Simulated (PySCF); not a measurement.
B(F)3(HOMe) (CH4BF3O), SMILES CO.FB(F)F (of its parts, which are bonded in the computed structure), neutral, multiplicity 1.

Geometry: r2SCAN-D4/def2-SVP. The structure was generated by enumeration; whether it is a known compound was not checked.

These are M06-2X/def2-TZVP in PySCF values and carry that method's errors.

Gas-phase values at a fixed geometry.

```
Property                                                                                                        Value
---------------------------------------------------------------------------------------------  ----------------------
total energy                                                                                       -440.34829 hartree
highest occupied level                                                                                      -12.08 eV
lowest empty level                                                                                            0.64 eV
orbital gap                                                                                                  12.72 eV
dipole moment                                                                                                  5.23 D
quadrupole, principal values (traceless, Buckingham form, about the centre of nuclear charge)  -6.33, -0.49, 6.83 D·Å
mean static polarisability                                                                       32.5 bohr³ (4.82 Å³)
polarisability, principal values                                                               30.0, 31.8, 35.8 bohr³
```
